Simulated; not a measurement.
Reactions of `CC[Si]F`.

Program: an electronic-structure code. Geometries: PBE0-D4/def2-TZVP. ΔE: electronic, gas phase. CBS: MP2 limit from def2 TZ/QZ plus the TZ coupled-cluster correction, frozen cores. This one scheme is used for every species. Functionals use def2-TZVPP. B3LYP here is the variant with VWN-RPA as its local correlation; programs differ in this. Triplets are unrestricted, without spin–orbit coupling. One conformer a species, not always the lowest.

```tsv
reaction	MP2/CBS(def2) (eV)	B3LYP-D4 (eV)	CCSD/CBS(def2) (eV)	PBE-D4 (eV)	CCSD(T)/CBS(def2) (eV)
`CC[Si]F` → `C=C(F)[SiH3]`	1.69	1.53	1.67	1.53	1.63
`CC[Si]F` + H₂O → `CC[Si]O` + H–F	0.29	0.33	0.34	0.29	0.32
`CC[Si]F` + H₂ → `C[Si]F` + CH₄	-0.80	-0.86	-0.87	-0.81	-0.84
`CC[Si]F` → `C[Si]F` + `[CH2]` (triplet)	4.51	4.31	4.26	4.45	4.38
`CC[Si]F` + HCl → `CC[Si]Cl` + H–F	0.22	0.33	0.32	0.23	0.29
`CC[Si]F` + `[SiH3]N[SiH3]` → `F[Si]N([SiH3])[SiH3]` + ethane	-1.51	-1.48	-1.43	-1.43	-1.46
`CC[Si]F` + H₂S → `CC[Si]S` + H–F	0.48	0.60	0.60	0.44	0.54
`CC[Si]F` + `C[NH][Al]([Cl])[Cl]` → `CC[N](C)[Al]([Cl])[Cl]` + `F[SiH]`	0.72	0.69	0.71	0.73	0.69
`CC[Si]F` → `F[SiH]` + ethylene	1.71	1.52	1.55	1.70	1.57
`CC[Si]F` + `FC1N[SiH2]1` → `CN1[SiH2]C1F` + `C[Si]F`	0.10	0.05	0.11	0.07	0.11
```

Largest T1 diagnostic: 0.015, for `F[SiH]`.

Wall times of runs on species here (2 to 15 atoms): PBE-D4/def2-TZVPP single point (22 runs), 0.1 to 15 s each on 2 to 4 threads, plus one NVIDIA H100 GPU for one of the runs; PBE0-D4/def2-TZVP vibrational analysis (20 runs), 0.15 s to 6.8 min each on 2 to 4 threads. They ran on various AMD EPYC and Arm Neoverse processors (where recorded). Some hosts and some GPUs were shared with other jobs. The program was a development build.
